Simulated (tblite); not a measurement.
Start geometry of `C[P@@]1(=N)C[C@H]1[SiH3]` from a force field or distance geometry (Å):
```
atom  x, y, z in Å
C1    -1.4830   -0.0926    1.1396
P2    -0.9335    0.2158   -0.5504
N3    -1.9570    0.2297   -1.7240
C4     0.5751    1.1349   -0.8886
C5     0.7505   -0.3851   -0.8314
Si6    1.7344   -0.9184    0.6691
H7    -2.1679   -0.9781    1.1089
H8    -2.0731    0.7561    1.5767
H9    -0.6683   -0.3738    1.8455
H10   -2.5118    1.1042   -1.8475
H11    1.0912    1.6961   -0.0837
H12    0.7485    1.5249   -1.9083
H13    0.8528   -0.9432   -1.7651
H14    3.1762   -0.6302    0.4299
H15    1.3426   -0.0186    1.7926
H16    1.5158   -2.3127    1.0250
```

Question: What comes out of this run: GFN2-xTB geometry optimisation, gas phase in tblite 0.8.0?

Answer: 
```
atom  x, y, z in Å
C1    -1.5250    0.1279    1.1248
P2    -0.9415    0.2251   -0.6220
N3    -1.8446   -0.1232   -1.8461
C4     0.5415    1.2833   -0.6751
C5     0.7846   -0.2598   -0.7528
Si6    1.7963   -1.0971    0.5958
H7    -1.9389   -0.8676    1.2822
H8    -2.3177    0.8630    1.2673
H9    -0.7167    0.3137    1.8236
H10   -2.6970    0.4188   -1.9039
H11    0.9116    1.7806    0.2109
H12    0.7368    1.8361   -1.5858
H13    1.0104   -0.5971   -1.7603
H14    3.1947   -1.1047    0.1658
H15    1.6960   -0.3349    1.8462
H16    1.3020   -2.4552    0.8179
```

The energy falls by 0.541 eV over 102 L-BFGS steps, the largest force on an atom goes from 2.04 to 0.007 eV/Å, and the atoms move by 0.410 Å rms after alignment. The bond that changes most is C1–P2 (ends: sp3 carbon bound to phosphorus; phosphorus bonded to 3 C and N), which lengthens by 0.041 Å. Bonds longer at the end by more than 0.005 Å: 5 of 16; shorter: 10. Among the angles that change most is C1–P2–C4, from 121.3° to 108.4°. Among the dihedrals that turn most is C5–P2–N3–H10, from -133° to -160°. Rotational constants go from 4092, 1630, 1350 to 3812, 1515, 1358 MHz. The orientation of the end geometry is arbitrary; only internal coordinates are fixed.

Its GFN2-xTB frequencies are all real (lowest 40 cm⁻¹). 2 starts were optimised and ended at 0.00 and 0.06 kcal/mol (GFN2-xTB); the lowest of these is shown.

The numbers are calculated, not measured.

Wall time of the runs with 16 atoms in the input: GFN2-xTB harmonic vibrations run, 0.51 s; GFN2-xTB geometry optimisation, 0.64 s. They ran on one thread of Arm Neoverse V1. This isn't a like-for-like benchmark. The hosts were shared with other jobs.
